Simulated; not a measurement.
Basis sets compared for Cu(NCMe)H (C2H4CuN). Charge 0, multiplicity 1. Geometry PBE0-D4/def2-SVP. The program on 2 threads of Arm Neoverse N1 on a shared host; times are rough, and most runs start from earlier orbitals.

Cartesian coordinates in Å:
```
C -0.198 0.051 0.098
C -1.445 0.383 0.754
Cu 2.422 -0.642 -1.266
N 0.798 -0.213 -0.424
H -1.311 1.273 1.387
H -1.773 -0.457 1.384
H -2.221 0.591 0.004
H 3.728 -0.986 -1.938
```

Binding counts from free atoms (C triplet, Cu doublet, N quartet, H doublet) in the same basis, without a counterpoise term.

| level | functions | energy (Eh) | HOMO (eV) | LUMO (eV) | binding per atom (eV) | wall time |
| --- | --- | --- | --- | --- | --- | --- |
| PBE-D4/def2-SVP | 93 | -1773.1297 | -4.44 | -1.39 | 4.05 | 2.1 s |
| PBE0-D4/def2-SVP | 93 | -1773.1353 | -5.42 | -0.47 | 3.89 | 2.9 s |

Q: Estimate the rows for PBE-D4/def2-TZVP (with forces), PBE0-D4/def2-TZVP.

A: 
```json
{"level": "PBE-D4/def2-TZVP (with forces)", "functions": "162", "energy (Eh)": "-1773.5363", "HOMO (eV)": "-4.72", "LUMO (eV)": "-1.59", "binding per atom (eV)": "3.98", "wall time": "4.7 s"}
{"level": "PBE0-D4/def2-TZVP", "functions": "162", "energy (Eh)": "-1773.5298", "HOMO (eV)": "-5.69", "LUMO (eV)": "-0.62", "binding per atom (eV)": "3.83", "wall time": "5.5 s"}
```
